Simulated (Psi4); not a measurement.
Cl2O2W, triplet, at a GFN2-xTB geometry (such geometries of metal compounds can be far from the true shape) (the multiplicity is a formal guess) (core potentials on W); Psi4 with HF/def2-SV(P).

Starting point, a job that works:

Psi4 was given this input:
```
memory 2 GB

molecule mol {
0 3
W     0.374338   -0.074154    0.122705
O     1.492717   -0.628278   -1.013929
O     0.748204    0.184364    1.748483
Cl   -0.979501    1.605419   -0.736271
Cl   -1.704522   -1.073729   -0.143527
}

set {
  basis def2-sv(p)
  reference uhf
}

energy('scf')
print_variables()
```

It converges to -1134.66381 Eh.

Edit:
```diff
   reference uhf
+  basis_set df
 }
```

Predict the outcome of the edited job.

An option was typed that Psi4 doesn't have. The program stops before any SCF cycle: `Fatal Error: BASIS_SET is not a valid option.`.

Edit:
```diff
 0 3
-W     0.374338   -0.074154    0.122705
-O     1.492717   -0.628278   -1.013929
-O     0.748204    0.184364    1.748483
-Cl   -0.979501    1.605419   -0.736271
-Cl   -1.704522   -1.073729   -0.143527
+W     0.37433821   -0.07415431    0.12270466
+O     1.49271735   -0.62827810   -1.01392940
+O     0.74820365    0.18436419    1.74848290
+Cl   -0.97950147    1.60541944   -0.73627097
+Cl   -0.97950147    1.60541944   -0.73627097
+Cl   -1.70452181   -1.07372945   -0.14352742
 }
```

Predict the outcome of the edited job.

The line of atom 4 was pasted twice. The program stops before any SCF cycle: `qcelemental.exceptions.ValidationError: Following atoms are too close: [(3, np.int64(4), np.float64(0.0))]`.

Edit:
```diff
   reference uhf
+  maxiter 3
 }
```

What does the program do after this edit?

maxiter is too small. The run doesn't converge: `Could not converge SCF iterations in 3 iterations.`.

Edit:
```diff
 0 3
-W     0.374338   -0.074154    0.122705
-O     1.492717   -0.628278   -1.013929
-O     0.748204    0.184364    1.748483
-Cl   -0.979501    1.605419   -0.736271
-Cl   -1.704522   -1.073729   -0.143527
+W     0.37433821   -0.07415431    0.12270466
+O     1.49271735   -0.62827810   -1.01392940
+O     0.54257766    0.04217902    0.85430487
+Cl   -0.97950147    1.60541944   -0.73627097
+Cl   -1.70452181   -1.07372945   -0.14352742
 }
```

What happens when this is run?

Atom 3 was placed far too close to atom 1. The run ends without an error, but with the wrong result: -1126.76605 Eh against -1134.66381 Eh for the correct input (7.90 Eh). Signs: nuclear repulsion 387.24 Eh in place of 330.07 Eh; <S^2> 2.05 in place of 2.07.
